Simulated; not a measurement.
Results of a calculation; reference values are marked as such.
The uranium ion U81+, 11 electrons, occupied as [Ne] 3s1.

Code: a radial shooting solver on a logarithmic mesh with Libxc functionals. Model: non-relativistic Kohn-Sham, PBE, spin-polarised, spherical densities, point nucleus; open shells are filled with parallel spins first (spin-orbit coupling, left out, can overturn this in heavy ions); relativity is left out, which matters for an element this heavy.

Energy parts (eV):
| part | energy |
|---|---|
| total | -449780.05 |
| kinetic | 449767.42 |
| electron-nucleus | -922696.54 |
| Hartree | 27488.04 |
| exchange-correlation | -4338.96 |

Orbitals (lengths in bohr, moments of r in powers of bohr; r(90%) holds 90 % of the orbital's charge):
orbital  occ.  eigenvalue (eV)  <1/r>  r(90%)
1s up       1        -108367.7  91.49  0.0292
1s down     1        -108363.1  91.48  0.0292
2s up       1        -24866.02  22.03   0.103
2s down     1        -24859.70  22.03   0.103
2p up       3        -24413.23  22.01  0.0917
2p down     3        -24407.96  22.01  0.0916
3s up       1        -10648.24  9.494   0.226
3s down     0        -10617.72  9.507   0.226

The highest occupied level is 3s up at -10648.2 eV. The density falls to 0.001 e/bohr^3 at r = 0.43 bohr. Spin moment in Bohr magnetons: 1. Summed over all electrons, <r^2> = 0.06285 bohr^2, which gives a Langevin (diamagnetic) susceptibility term of -0.0498 x 10^-6 cm^3/mol. The spin density at the nucleus is 7914 e/bohr^3 (1s 15, 2s -5, 3s 7904).

The run behind this took 0.16 s of wall time on one thread (processor not recorded).
